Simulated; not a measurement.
Ti2+, 20 electrons, occupied as [Ne] 3s2 3p5.75 3d2 4d0.25 (fractional occupations, a model configuration). Calculated with a radial shooting solver on a logarithmic mesh with Libxc functionals: scalar-relativistic Kohn-Sham, SCAN, spin-polarised, spherical densities, finite nucleus; open shells are filled with parallel spins first; meta-GGA in the generalised Kohn-Sham scheme; Fermi nuclear charge, rms radius 3.5921 fm.

Normalised radial functions P(r) = r R(r), r in bohr:

```
   r/bohr * 3p down, o 3d up, + 4d up (the largest magnitude, 1.03, reaches the edge; | marks zero, & curves that meet)
 0.002629                             &
 0.003479                             &
 0.004603                             &
 0.006091                             &
 0.008059                             &
  0.01075                             &
  0.01422                             &*
  0.01882                             &*
   0.0249                             &*
  0.03294                             & *
  0.04394                             &   *
  0.05813                             &     *
  0.07692                             &       *
   0.1018                             +o         *
   0.1347                             |+o          *
   0.1796                             |+ o          *
   0.2376                             | +   o     *
   0.3144                             |  + *   o
    0.416                        *    |   +        o
   0.5549            *                |    +           o
   0.7342    *                        |     +              o
   0.9714  *                          |     +               o
    1.285       *                     |   +               o
    1.701                *            |+              o
    2.268                       * +   |          o
    3.001                    +      * |     o
    3.971                 +           *  o
    5.254                +            *o
    6.952                    +        &
    9.272                          +  &
    12.27                            +&
    16.23                             &
```

3p down: eigenvalue -56.719 eV, 1 radial node at r = 0.369 bohr, <r> = 1.08 bohr, 90 % of the charge inside 1.65 bohr. 3d up: eigenvalue -22.634 eV, 0 radial nodes, <r> = 1.36 bohr, 90 % of the charge inside 2.30 bohr. 4d up: eigenvalue -7.686 eV, 1 radial node at r = 1.81 bohr, <r> = 5.05 bohr, 90 % of the charge inside 7.37 bohr.

Time and hardware: the calculation behind this took 0.21 s of wall time on one thread of Intel Xeon Platinum 8375C. The host was shared, so the time is rough.
